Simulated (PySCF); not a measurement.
Spectrum to structure. The calculation used TDDFT CAM-B3LYP/def2-SVPD, vertical, gas phase, core orbitals frozen in the response in PySCF. Geometries: GFN2-xTB, one conformer each.

```json
{"state": "S1", "ν̃ (cm⁻¹)": "51470", "f": "0.013", "main configurations (H = HOMO, L = LUMO)": "H→L (86%)"}
{"state": "S2", "ν̃ (cm⁻¹)": "54470", "f": "0.054", "main configurations (H = HOMO, L = LUMO)": "H→L+1 (53%), H→L+2 (15%), H-1→L (12%)"}
{"state": "S3", "ν̃ (cm⁻¹)": "56170", "f": "0.193", "main configurations (H = HOMO, L = LUMO)": "H-1→L (65%), H-1→L+1 (11%), H→L+1 (9%)"}
{"state": "S4", "ν̃ (cm⁻¹)": "58030", "f": "0.0022", "main configurations (H = HOMO, L = LUMO)": "H→L+3 (40%), H→L+2 (26%), H→L+1 (9%)"}
{"state": "S5", "ν̃ (cm⁻¹)": "58550", "f": "0.0027", "main configurations (H = HOMO, L = LUMO)": "H-1→L+2 (89%)"}
{"state": "S6", "ν̃ (cm⁻¹)": "60440", "f": "0.014", "main configurations (H = HOMO, L = LUMO)": "H-1→L+1 (69%), H-1→L+3 (14%), H-1→L (10%)"}
{"state": "S7", "ν̃ (cm⁻¹)": "62090", "f": "0.061", "main configurations (H = HOMO, L = LUMO)": "H-2→L (72%), H-2→L+1 (10%)"}
{"state": "S8", "ν̃ (cm⁻¹)": "63310", "f": "0.013", "main configurations (H = HOMO, L = LUMO)": "H-3→L (55%), H-3→L+1 (10%), H→L+1 (9%)"}
```

Triplets computed (Tamm–Dancoff): 4.44, 6.05, 6.36 eV.

Problem. Which structure fits? All have the formula C3H7NOSi.
A. `C=C(C=O)[SiH2]N`
B. `C=NC[SiH2]C=O`
C. `N[Si@H]1C=CCO1`
D. `O[Si@H]1C=CCN1`
E. `C=C[SiH2]C(N)=O`

Solution. C. Its S1, at 6.38 eV, is the highest among the candidates; the nearest of the others has S1 at 6.00 eV. S1 is HOMO→LUMO (86%). Löwdin shares by element: HOMO nitrogen 55%, silicon 13%, hydrogen 8% or more, carbon 8% or more (atoms not listed hold the other 17%); LUMO carbon 42% or more, silicon 17%, nitrogen 7% (atoms not listed hold the other 34%). At the same level the other candidates give, for their lowest levels:
- `C=C(C=O)[SiH2]N`: 3.81 eV (f 0.001); 5.46 eV (f 0.002); 6.11 eV (f 0.011); 6.26 eV (f 0.278); 6.46 eV (f 0.052); T1 3.31 eV; HOMO -8.87, LUMO -0.83 eV
- `C=C[SiH2]C(N)=O`: 4.79 eV (f 0.002); 6.07 eV (f 0.088); 6.63 eV (f 0.017); 6.89 eV (f 0.051); 7.06 eV (f 0.033); T1 4.18 eV; HOMO -8.33, LUMO 0.33 eV
- `O[Si@H]1C=CCN1`: 6.00 eV (f 0.035); 6.38 eV (f 0.004); 6.82 eV (f 0.011); 7.04 eV (f 0.152); 7.20 eV (f 0.061); T1 4.40 eV; HOMO -8.33, LUMO 0.84 eV
- `C=NC[SiH2]C=O`: 3.18 eV (f 0.001); 4.90 eV (f 0.003); 6.14 eV (f 0.009); 6.28 eV (f 0.024); 6.54 eV (f 0.048); T1 2.50 eV; HOMO -8.27, LUMO -0.35 eV

Conformer computed: `[NH2:1][Si@H:2]1[CH:3]=[CH:4][CH2:5][O:6]1`: H–N1–Si2–C3 -135°, H–N1–Si2–C3 90°.

Time and hardware: 5 timed runs behind this (TDDFT CAM-B3LYP/def2-SVPD; inputs of 13 atoms) took 21 to 54 s of wall time each (median 38 s), on one thread of various Arm Neoverse and Intel Xeon processors. The hosts were shared, so the times are rough.
